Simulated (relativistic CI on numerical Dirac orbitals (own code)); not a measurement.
**Level scheme of Rn XXX**

These numbers are calculated, not measured: Dirac-Coulomb-Breit CI, separate exchange-only KLI orbitals for each configuration, QED by a radiative potential, unscaled Slater integrals (own radial code, finite nucleus).

Configurations in the expansion (outside the closed core [Ar] 3d10): 4s2.4p6.4d10.4f11, 4s2.4p6.4d10.4f10.5s, 4s2.4p6.4d9.4f12, 4s2.4p6.4d10.4f9.5s2, 4s2.4p6.4d10.4f10.5p, 4s2.4p6.4d10.4f9.5s.5p, 4s2.4p6.4d8.4f13, 4s2.4p6.4d10.4f9.5p2, 4s2.4p6.4d10.4f10.5d, 4s2.4p5.4d10.4f12, 4s2.4p6.4d9.4f10.5s2, 4s2.4p6.4d9.4f11.5s, 4s2.4p6.4d10.4f10.6s, 4s.4p6.4d10.4f12, 4s2.4p4.4d10.4f13, 4s2.4p5.4d9.4f13, 4p6.4d10.4f13, 4s.4p6.4d9.4f13, 4s.4p6.4d10.4f11.5s, 4s.4p5.4d10.4f13. Levels of other configurations are missing.

```csv
No.,Configuration,Term,J,E (cm⁻¹),%,Next component (%),jj configuration (%)
41,4s2.4p6.4d10.4f11,2F°,7/2,326719,90,7 2G°,4f5/2^4 4f7/2^7 (90)
42,4s2.4p6.4d10.4f10.5s,6I,17/2,1033187,73,23 4K,4f7/2^4 5s (83)
43,4s2.4p6.4d10.4f10.5s,4I,15/2,1051388,42,26 6I,4f7/2^4 5s (83)
44,4s2.4p6.4d10.4f10.5s,4G,11/2,1080108,43,31 6F,4f7/2^4 5s (87)
45,4s2.4p6.4d10.4f10.5s,6I,15/2,1090574,61,25 4I,4f5/2^5 4f7/2^5 5s (83)
46,4s2.4p6.4d10.4f10.5s,6I,13/2,1090606,55,24 4H,4f5/2^5 4f7/2^5 5s (49)
47,4s2.4p6.4d10.4f10.5s,2G,9/2,1091311,25,18 4G,4f7/2^4 5s (87)
48,4s2.4p6.4d10.4f10.5s,4P,5/2,1091733,27,23 4D,4f7/2^4 5s (92)
49,4s2.4p6.4d10.4f10.5s,2D,3/2,1098033,30,20 4D,4f7/2^4 5s (96)
50,4s2.4p6.4d10.4f10.5s,6I,11/2,1103187,35,17 4H,4f7/2^4 5s (49)
51,4s2.4p6.4d10.4f10.5s,4I,13/2,1104632,43,19 4H,4f5/2^5 4f7/2^5 5s (64)
52,4s2.4p6.4d10.4f10.5s,6F,9/2,1110380,41,39 4F,4f7/2^4 5s (69)
53,4s2.4p6.4d10.4f10.5s,4H,7/2,1117430,27,22 6I,4f7/2^4 5s (57)
54,4s2.4p6.4d10.4f10.5s,4K,17/2,1120130,36,22 6I,4f5/2^5 4f7/2^5 5s (73)
55,4s2.4p6.4d10.4f10.5s,4F,9/2,1120734,29,20 2G,4f7/2^4 5s (67)
56,4s2.4p6.4d10.4f10.5s,6F,7/2,1123573,27,25 4F,4f7/2^4 5s (55)
57,4s2.4p6.4d10.4f10.5s,6F,11/2,1128745,36,18 2H,4f5/2^5 4f7/2^5 5s (73)
58,4s2.4p6.4d10.4f10.5s,4I,15/2,1129354,25,23 2L,4f5/2^5 4f7/2^5 5s (84)
59,4s2.4p6.4d10.4f10.5s,6S,5/2,1130721,43,16 6F,4f5/2^5 4f7/2^5 5s (65)
60,4s2.4p6.4d10.4f10.5s,6G,13/2,1131322,52,24 4I,4f5/2^5 4f7/2^5 5s (74)
61,4s2.4p6.4d10.4f10.5s,6I,9/2,1133420,28,24 4F,4f5/2^5 4f7/2^5 5s (64)
62,4s2.4p6.4d10.4f10.5s,6F,7/2,1137875,23,17 4G,4f5/2^5 4f7/2^5 5s (71)
63,4s2.4p6.4d10.4f10.5s,4G,9/2,1138780,21,16 2G,4f5/2^5 4f7/2^5 5s (85)
64,4s2.4p6.4d10.4f10.5s,4D,1/2,1141146,47,43 6F,4f5/2^5 4f7/2^5 5s (92)
65,4s2.4p6.4d10.4f10.5s,6F,3/2,1143380,22,18 4D,4f5/2^5 4f7/2^5 5s (53)
66,4s2.4p6.4d10.4f10.5s,6G,11/2,1143449,48,24 4I,4f5/2^5 4f7/2^5 5s (75)
67,4s2.4p6.4d10.4f10.5s,4L,19/2,1144409,83,15 4M,4f5/2^5 4f7/2^5 5s (99)
68,4s2.4p6.4d10.4f10.5s,4F,7/2,1147194,38,17 4D,4f5/2^5 4f7/2^5 5s (84)
69,4s2.4p6.4d10.4f10.5s,4G,11/2,1148467,43,22 6I,4f5/2^5 4f7/2^5 5s (50)
70,4s2.4p6.4d10.4f10.5s,4F,5/2,1150843,34,27 6F,4f5/2^5 4f7/2^5 5s (85)
```

Energies count from the lowest computed level; ° marks odd parity. Filled j subshells are mostly left out of the jj labels.

The mean weight of the leading LS term, summed over parents, in these 30 levels is 41 %, and that of the leading jj configuration (from the same eigenvectors) 75 %, so jj coupling describes them better and the LS labels are nominal.

At this charge energies of transitions that change n are usually good to better than 1 %, and those within a shell (Δn = 0) to a few per cent. Terms inside the open d or f shell come out 10 to 20 % too wide with unscaled integrals.

LS names give the leading component of a level, which can be under half, so a name can repeat, a term be missing and a line seem to break the LS rules.

Time and hardware: the run behind this took 13 s of wall time on one thread (processor not recorded).
